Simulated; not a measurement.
Ionisation ladder of arsenic, from As to As21+. Each ion is in the ground configuration listed by NIST, and IE = E(next ion) - E(this ion). All-electron calculation, scalar-relativistic Kohn-Sham, LDA (Slater exchange, VWN5 correlation), spin-polarised, spherical densities, finite nucleus; open shells are filled with parallel spins first; Fermi nuclear charge, rms radius 4.0968 fm. Program: a radial shooting solver on a logarithmic mesh with Libxc functionals.

species      configuration  E (hartree)  IE, Delta-SCF (eV)  -e(HOMO) (eV)     HOMO  IE, NIST (eV)       kind  error (eV)
As       [Ar] 3d10 4s2 4p3  -2257.80429               9.955          5.962    4p up          9.789       exp.      +0.167
As+      [Ar] 3d10 4s2 4p2  -2257.43843              18.701         14.159    4p up         18.589       exp.      +0.112
As2+     [Ar] 3d10 4s2 4p1  -2256.75117              28.284         23.389    4p up          28.35       exp.      -0.065
As3+         [Ar] 3d10 4s2  -2255.71176              50.671         44.864       4s           50.2       exp.      +0.521
As4+         [Ar] 3d10 4s1  -2253.84965              64.235         58.184    4s up           62.8       exp.      +1.465
As5+             [Ar] 3d10  -2251.48905              121.59         107.58       3d          121.2       exp.        +0.4
As6+              [Ar] 3d9  -2247.02058              150.97         135.98  3d down            147     theory        +4.0
As7+              [Ar] 3d8  -2241.47241              182.21         166.32  3d down            180     theory        +2.2
As8+              [Ar] 3d7  -2234.77627              215.16         198.44  3d down            213     theory        +2.2
As9+              [Ar] 3d6  -2226.86920              249.69         232.21  3d down            247     theory        +2.7
As10+             [Ar] 3d5  -2217.69338              296.39         277.41    3d up            296     theory        +0.4
As11+             [Ar] 3d4  -2206.80134              335.46         315.71    3d up            333     theory        +2.5
As12+             [Ar] 3d3  -2194.47330              376.05         355.56    3d up            375     theory        +1.1
As13+             [Ar] 3d2  -2180.65364              418.07         396.88    3d up            418     theory        +0.1
As14+             [Ar] 3d1  -2165.28978              461.42         439.59    3d up            460     theory        +1.4
As15+                 [Ar]  -2148.33287              590.09         569.61       3p            588  semi-emp.        +2.5
As16+         [Ne] 3s2 3p5  -2126.64751              631.49         610.87  3p down            629  semi-emp.        +2.7
As17+         [Ne] 3s2 3p4  -2103.44069              672.87         652.36  3p down            673  semi-emp.        0.0
As18+         [Ne] 3s2 3p3  -2078.71322              727.15         705.28    3p up            729  semi-emp.        -1.8
As19+         [Ne] 3s2 3p2  -2051.99112              771.27         749.31    3p up            774  semi-emp.        -2.7
As20+         [Ne] 3s2 3p1  -2023.64735              815.27         793.47    3p up            814  semi-emp.        +1.3
As21+             [Ne] 3s2  -1993.68670              910.94         891.31       3s            912  semi-emp.        -0.8

Reference values: NIST Atomic Spectra Database (exp. = measured, semi-emp. = semi-empirical, theory = theoretical value adopted there). Errors are taken from the NIST values before rounding. The ionisation energy per charge of the ion left behind rises most, in proportion, at As5+ ([Ar] 3d10), from 12.847 to 20.266 eV. Against the entries that are not theoretical the mean signed error is +0.5 % and the largest +2.3 %. Open shells are spherical and high-spin; term and fine-structure splittings are not resolved.

Time and hardware: 23 timed runs behind this took 0.08 to 3.5 s of wall time each (median 0.12 s), on one thread (processor not recorded).
